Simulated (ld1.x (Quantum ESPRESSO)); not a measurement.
**Transferability test, PAW potential for vanadium**

| Item | Value |
| --- | --- |
| Element | V (Z = 23) |
| Generator | ld1.x (Quantum ESPRESSO) 7.5 |
| Type | PAW |
| Functional | PBE |
| Relativity | scalar-relativistic |
| Frozen core | [Ne] |
| Valence charge | 13 |
| Reference configuration | 3s2 3p6 3d4 4s1 4p0 |
| Partial waves | 3s (bound): rcut 1.35, rcutus 1.80 bohr; 4s (bound): rcut 1.35, rcutus 1.80 bohr; 3p (bound): rcut 1.55, rcutus 1.85 bohr; 4p (bound, empty): rcut 1.55, rcutus 1.85 bohr; 3d (bound): rcut 1.90, rcutus 2.05 bohr; 3d channel at 3.75 Ry: rcut 1.90, rcutus 2.05 bohr |
| Local potential | all-electron potential smoothed inside 1.35 bohr (lloc = -1) |
| Core correction | a·sin(br)/r model core inside 1.08 bohr |
| Augmentation charge | BESSEL, radius 1.10 bohr |

Energies are relative to the spin-unpolarised reference configuration 3s2 3p6 3d4 4s1 4p0; without spin polarisation the order of configurations can differ from experiment.

Its overlap operator is not positive definite in a basis up to 400 Ry (lowest eigenvalue s -0.0034, p -7.21), so the file is unfit for use: the generalised eigenproblem breaks down once the basis is large enough, and its test numbers describe a broken file.

| valence configuration | charge | ΔE all-electron (eV) | error AE − PS (meV) |
| --- | --- | --- | --- |
| 3s2 3p6 3d3 4s2 4p0 | 0 | -0.586 | -0.5 |
| 3s2 3p6 3d3 4s1 4p0 | +1 | 7.149 | -2.0 |
| 3s2 3p6 3d3 4s0 4p0 | +2 | 21.445 | -7.3 |
| 3s2 3p6 3d1 4s0 4p0 | +4 | 96.216 | -589 |
| 3s1 3p6 3d3 4s2 4p0 | +1 | 76.844 | -894 |
| 3s2 3p5 3d3 4s2 4p0 | +1 | 50.361 | -345 |
| 3s2 3p6 3d3 4s1.5 4p0 | +0.5 | 2.506 | -1.1 |

These tests converged, but a pseudo level misses the all-electron one widely, so the file describes the atom poorly there or has found another state: 3s2 3p6 3d1 4s0 4p0: empty 4p by 7.6 eV (a node warning on the way).

The ghost test of this file was not conclusive.

Run time: the calculation behind this needed 4.3 s (wall time) on one thread (processor not recorded).
